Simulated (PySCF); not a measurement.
**HNoO: from structure and modes to constants**

Level of theory: UPBE in PySCF with No Stuttgart RSC 1997 with ECP60, O def2-SVP, H def2-SVP; scalar-relativistic core potentials, no spin–orbit coupling; density-fitted integrals.

The doublet minimum has Cs symmetry. Masses (u): No 259.10102, O 15.99492, H 1.00782.

```xyz
3
charge 0 multiplicity 2, angstrom
No    0.0968    0.0000   -0.0305
O    -1.6869    0.0000    0.6521
H     2.0047    0.0000    0.6368
```

Harmonic wavenumbers (cm⁻¹): 251.9 (a', ×1), 616.9 (a', ×1), 1273.0 (a', ×1).

Problem. Find the principal moments of inertia and the rotational constants. What kind of rotor is it?

Solution. About the centre of mass I = 1.6266, 57.779, 59.406 u Å². With B = 16.8576/I this gives 10.36, 0.2918, 0.2838 cm⁻¹. The molecule is an asymmetric top with κ = -1.00.

Problem. What is the harmonic zero-point energy?

Solution. Half the sum of all 3 wavenumbers, 2142/2 = 1071 cm⁻¹, which is 12.8 kJ/mol (1 cm⁻¹ = 0.0119627 kJ/mol).

Problem. Find the vibrational entropy and heat capacity at 298.15 K.

Solution. With u = 1.43878 ω/T, each mode gives S = R[u/(eᵘ−1) − ln(1−e⁻ᵘ)] and C = R u² eᵘ/(eᵘ−1)².
```
ω (cm⁻¹)      u  S (J/(mol K))  C (J/(mol K))
   251.9  1.216           7.18           7.36
   616.9  2.977           1.76           4.17
  1273.0  6.143           0.13           0.68
```
The sums over all modes are S = 9.1 and C = 12.2 J/(mol K); the softest mode gives 79 % of the entropy.

Problem. Give the standard entropy (298.15 K, 1 bar) by its translational, rotational, vibrational and spin parts, and Cp.

Solution. Sackur–Tetrode with M = 276.10 u gives 179.0; rotation with symmetry number 1 gives 84.4; vibration 9.1; spin R ln 2 = 5.8. The total is 278.2 J/(mol K), and Cp = 4 R + 12.2 = 45.5 J/(mol K).

Other isomers or separated fragments may lie lower. With open d or f shells other occupations or spin states may lie lower. The pruned grid is coarse for the open f shell: energies are uncertain by about 2 kJ/mol and soft modes are noisy. No spin–orbit coupling is included, which matters more the heavier the element.

Time and hardware: the PySCF run behind this (3 atoms in its input) needed 2.2 min on 4 threads (processor not recorded).
